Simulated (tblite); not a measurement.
Compound: C9H9 (doublet state).
Atom-mapped SMILES: `[C:1]#[C:2][C:3]1([CH2:4][CH:5]=[C:6]=[CH2:7])[CH2:8][CH2:9]1` (hydrogens: H10, H11 on C4; H12 on C5; H13, H14 on C7; H15, H16 on C8; H17, H18 on C9)
Bond orders are those of one Lewis drawing.

Computed with GFN2-xTB (tblite), gas phase: L-BFGS steps from a force-field or distance-geometry start until the largest atomic force falls under 0.01 eV/Å.

At the end of the run (lengths in Å): C1≡C2 1.202, C2–C3 1.443, C3–C4 1.520, C3–C9 1.505, C6=C7 1.294, C3–C8 1.510, C5=C6 1.297, C1–C2–C3 166.3°, C3–C4–C5 110.2°, C2–C3–C8 116.0°, C4–C3–C8 119.2°, C2–C3–C4–C5 70°, C3–C4–C5–C6 107°, C2–C3–C8–C9 109°, H12–C5–C4–C3 -70°, H10–C4–C5–C6 -133°.

Task: These geometries were met on the way; a selection of coordinates is given. Order them by energy above the end point, lowest first.
A. C1≡C2 0.967, C2–C3 1.626, C3–C4 1.555, C3–C9 1.529, C6=C7 1.303, C3–C8 1.524, C5=C6 1.294, C1–C2–C3 179.5°, C3–C4–C5 113.7°, C2–C3–C8 119.9°, C4–C3–C8 116.0°, C2–C3–C4–C5 67°, C3–C4–C5–C6 92°, C2–C3–C8–C9 107°, H12–C5–C4–C3 -87°, H10–C4–C5–C6 -147°
B. C1≡C2 1.292, C2–C3 1.533, C3–C4 1.528, C3–C9 1.537, C6=C7 1.293, C3–C8 1.532, C5=C6 1.300, C1–C2–C3 178.8°, C3–C4–C5 113.7°, C2–C3–C8 118.2°, C4–C3–C8 117.4°, C2–C3–C4–C5 67°, C3–C4–C5–C6 92°, C2–C3–C8–C9 106°, H12–C5–C4–C3 -87°, H10–C4–C5–C6 -147°
C. C1≡C2 1.542, C2–C3 1.442, C3–C4 1.504, C3–C9 1.522, C6=C7 1.304, C3–C8 1.521, C5=C6 1.303, C1–C2–C3 178.6°, C3–C4–C5 114.9°, C2–C3–C8 117.3°, C4–C3–C8 118.0°, C2–C3–C4–C5 66°, C3–C4–C5–C6 92°, C2–C3–C8–C9 105°, H12–C5–C4–C3 -86°, H10–C4–C5–C6 -147°
D. C1≡C2 1.172, C2–C3 1.464, C3–C4 1.538, C3–C9 1.508, C6=C7 1.318, C3–C8 1.509, C5=C6 1.277, C1–C2–C3 178.3°, C3–C4–C5 114.8°, C2–C3–C8 119.4°, C4–C3–C8 116.5°, C2–C3–C4–C5 67°, C3–C4–C5–C6 91°, C2–C3–C8–C9 109°, H12–C5–C4–C3 -89°, H10–C4–C5–C6 -146°
E. C1≡C2 1.257, C2–C3 1.505, C3–C4 1.543, C3–C9 1.531, C6=C7 1.297, C3–C8 1.526, C5=C6 1.298, C1–C2–C3 179.4°, C3–C4–C5 113.8°, C2–C3–C8 119.2°, C4–C3–C8 116.5°, C2–C3–C4–C5 67°, C3–C4–C5–C6 92°, C2–C3–C8–C9 107°, H12–C5–C4–C3 -87°, H10–C4–C5–C6 -147°

Result: D (0.209 eV), E (0.434 eV), B (0.729 eV), C (2.416 eV), A (5.256 eV).

```json
{"step": "5", "E above end (eV)": "0.209", "rms distance from the end, all atoms (Å)": "0.278", "largest force (eV/Å)": "3.631", "rms shift of all bonds from the end (Å)": "0.013"}
{"step": "3", "E above end (eV)": "0.434", "rms distance from the end, all atoms (Å)": "0.285", "largest force (eV/Å)": "5.572", "rms shift of all bonds from the end (Å)": "0.022"}
{"step": "1", "E above end (eV)": "0.729", "rms distance from the end, all atoms (Å)": "0.289", "largest force (eV/Å)": "7.371", "rms shift of all bonds from the end (Å)": "0.031"}
{"step": "0", "E above end (eV)": "2.416", "rms distance from the end, all atoms (Å)": "0.297", "largest force (eV/Å)": "9.580", "rms shift of all bonds from the end (Å)": "0.081"}
{"step": "2", "E above end (eV)": "5.256", "rms distance from the end, all atoms (Å)": "0.285", "largest force (eV/Å)": "54.585", "rms shift of all bonds from the end (Å)": "0.071"}
```

Rows stand in the order of the answer.

Cost: the GFN2-xTB geometry optimisation behind this (18 atoms in its input) needed 0.68 s of wall time on one thread of Arm Neoverse V1, with a peak memory of 0.18 GiB. The host was shared with other jobs, which can slow a run.
